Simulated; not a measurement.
All-electron atom: the neptunium ion Np2+ in [Rn] 5f4 6f1 (not the ground configuration). Method: Dirac Kohn-Sham, BP86, spin-unpolarised, spherical densities, finite nucleus; open shells fill j = l - 1/2 first; Fermi nuclear charge, rms radius 5.7436 fm; computed with a radial shooting solver on a logarithmic mesh with Libxc functionals.

Unscreened Slater integrals over Kohn-Sham orbitals (hartree). Large and small components are both included. Empty in this configuration: 5f7/2.

\begin{tabular}{lr}
integral & value \\ \hline
F0(6f5/2,6f5/2) & 0.15059 \\
F2(6f5/2,6f5/2) & 0.083414 \\
F4(6f5/2,6f5/2) & 0.056167 \\
F0(6f5/2,5f5/2) & 0.19281 \\
F2(6f5/2,5f5/2) & 0.024350 \\
F4(6f5/2,5f5/2) & 0.0089628 \\
G0(6f5/2,5f5/2) & 0.0067611 \\
G2(6f5/2,5f5/2) & 0.0071529 \\
G4(6f5/2,5f5/2) & 0.0054068 \\
F0(6f5/2,6p3/2) & 0.18949 \\
F2(6f5/2,6p3/2) & 0.033256 \\
G2(6f5/2,6p3/2) & 0.0044739 \\
G4(6f5/2,6p3/2) & 0.0037723 \\
F0(6f5/2,6p1/2) & 0.19079 \\
G2(6f5/2,6p1/2) & 0.0030603 \\
F0(6f5/2,5f7/2) & 0.19257 \\
F2(6f5/2,5f7/2) & 0.025055 \\
F4(6f5/2,5f7/2) & 0.0092515 \\
G2(6f5/2,5f7/2) & 0.0072092 \\
G4(6f5/2,5f7/2) & 0.0054755 \\
G6(6f5/2,5f7/2) & 0.0042299 \\
F0(5f5/2,5f5/2) & 0.67876 \\
F2(5f5/2,5f5/2) & 0.33432 \\
F4(5f5/2,5f5/2) & 0.21661 \\
F0(5f5/2,6p3/2) & 0.55337 \\
F2(5f5/2,6p3/2) & 0.24907 \\
G2(5f5/2,6p3/2) & 0.16955 \\
G4(5f5/2,6p3/2) & 0.12456 \\
F0(5f5/2,6p1/2) & 0.60420 \\
G2(5f5/2,6p1/2) & 0.22082 \\
F0(5f5/2,5f7/2) & 0.67024 \\
F2(5f5/2,5f7/2) & 0.32973 \\
F4(5f5/2,5f7/2) & 0.21347 \\
G2(5f5/2,5f7/2) & 0.32937 \\
G4(5f5/2,5f7/2) & 0.21329 \\
G6(5f5/2,5f7/2) & 0.15586 \\
F0(6p3/2,6p3/2) & 0.49580 \\
F2(6p3/2,6p3/2) & 0.27228 \\
F0(6p3/2,6p1/2) & 0.52528 \\
G2(6p3/2,6p1/2) & 0.27164 \\
F0(6p3/2,5f7/2) & 0.54922 \\
F2(6p3/2,5f7/2) & 0.25037 \\
G2(6p3/2,5f7/2) & 0.17478 \\
G4(6p3/2,5f7/2) & 0.12773 \\
F0(6p1/2,6p1/2) & 0.56364 \\
F0(6p1/2,5f7/2) & 0.59872 \\
G4(6p1/2,5f7/2) & 0.16092 \\
F0(5f7/2,5f7/2) & 0.66201 \\
F2(5f7/2,5f7/2) & 0.32550 \\
F4(5f7/2,5f7/2) & 0.21063 \\
F6(5f7/2,5f7/2) & 0.15387 \\
\end{tabular}

Run time: the run behind this took 0.23 s on one thread (processor not recorded).
